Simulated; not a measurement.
`B/C(C)=C/C` + `C[O][GaH][OH]` → `C[O][GaH][O]C` + `B/C=C/C`  (substitution at a C–C bond)

Isolated molecules relaxed with PBE0-D4/def2-TZVP; ΔE leaves out vibrations. CCSD(T)/CBS is the MP2 limit (def2-TZVPP, def2-QZVPP) plus CCSD(T) − MP2 in def2-TZVPP, frozen cores. Double bonds are as drawn, so ΔE can hold a change between cis and trans. Functionals use def2-TZVPP. B3LYP here is the variant with VWN-RPA as its local correlation; programs differ in this. For Ga outer-core shells are correlated without core-valence functions, which leaves a few kJ/mol of doubt a bond. Scalar relativity is left out up to krypton. Each species was taken in one conformer, which may not be the lowest.

`B/C(C)=C/C`:

```xyz
14

B     0.529    2.062    0.013
C     0.181    0.583   -0.149
C     0.266   -0.137   -1.467
C    -0.217   -0.076    0.961
C    -0.598   -1.514    1.011
H     0.892    2.727   -0.918
H     0.439    2.572    1.094
H    -0.704   -0.549   -1.765
H     0.603    0.529   -2.262
H     0.962   -0.982   -1.421
H    -0.263    0.485    1.891
H     0.229   -2.147    0.670
H    -1.433   -1.718    0.331
H    -0.885   -1.834    2.012
```

`C[O][GaH][OH]`:

Z-matrix (Å, degrees):
```
C
O 1 1.409
H 1 1.096 2 109.6
H 1 1.096 2 113.1 3 -120.9
H 1 1.095 2 109.6 3 118.3
Ga 2 1.770 1 123.0 3 120.3
O 6 1.786 2 112.7 1 0.1
H 6 1.546 2 121.2 1 -179.9
H 7 0.959 6 114.5 2 179.9
```

`C[O][GaH][O]C`:

Cartesian coordinates in Å:
```
C -1.306 -1.951 -0.519
O -1.742 -0.927 0.345
Ga -0.766 0.502 0.716
O 0.809 0.506 -0.114
C 1.758 1.531 0.020
H -2.011 -2.054 -1.351
H -0.309 -1.765 -0.934
H -1.280 -2.902 0.023
H -1.253 1.620 1.666
H 1.437 2.337 0.694
H 2.697 1.124 0.411
H 1.966 1.979 -0.958
```

`B/C=C/C`:

Z-matrix (Å, degrees):
```
C
C 1 1.483
H 1 1.091 2 112.0
H 1 1.095 2 110.4 3 121.5
H 1 1.095 2 110.5 3 -121.5
C 2 1.345 1 126.3 3 -0.1
H 2 1.090 1 116.0 3 179.9
B 6 1.525 2 120.7 1 -180.0
H 6 1.090 2 117.3 1 0.0
H 8 1.200 6 118.9 2 -0.1
H 8 1.198 6 122.1 2 179.9
```

```tsv
level	ΔE (kJ/mol)
B3LYP-D4	52.6
ωB97X-V	55.5
PBE0	57.3
CCSD(T)/def2-TZVPP	58.9
MP2/def2-QZVPP	68.5
SCS-MP2/def2-QZVPP	60.8
MP2/CBS(def2)	69.8
CCSD/CBS(def2)	59.4
```

Task: What does CCSD(T)/CBS give? (An estimate is asked.)

Result: Computed: +61.8 kJ/mol. The listed levels differ from it by -9.2, -6.3, -4.5, -2.9, 6.7, -1.0, 8.0, -2.4 kJ/mol.

Largest T1 diagnostic among the species: 0.015.

In def2-TZVPP, CCSD(T) changes the Hartree–Fock value by +20.2 kJ/mol (the triples alone add +2.4 kJ/mol) and MP2 changes it by +28.2 kJ/mol. The D4 term adds +4.2 kJ/mol with B3LYP and +2.2 kJ/mol with PBE0; it sums over pairs of atoms, weighted by their polarisabilities, and B3LYP, whose exchange is more repulsive, gets the larger term.

CCSD(T)/CBS has its own doubt, a few kJ/mol and more with outer-core shells, so smaller differences from it don't rank the levels.

Wall times of runs on species here (9 to 14 atoms): PBE0-D4/def2-TZVPP single point (4 runs), 2.4 to 3.8 s each on 2 to 4 threads; B3LYP-D4/def2-TZVPP single point (4 runs), 3.7 to 6 s each on 2 to 4 threads; MP2/def2-QZVPP single point (3 runs), 20 to 40 s each on 2 to 4 threads; CCSD(T)/def2-QZVPP single point, 30 s on one NVIDIA H100 GPU, with 2 threads; PBE0-D4/def2-TZVP vibrational analysis (3 runs), 1.9 to 3.3 min each on 2 to 4 threads, plus one NVIDIA H100 GPU for one of the runs; CCSD(T)/def2-TZVPP single point (4 runs), 7.5 s to 5.8 min each on 2 to 4 threads, plus one NVIDIA H100 GPU for one of the runs. They ran on various AMD EPYC and Arm Neoverse processors. The hosts and some GPUs were shared, so the times are rough. The program was a development build.
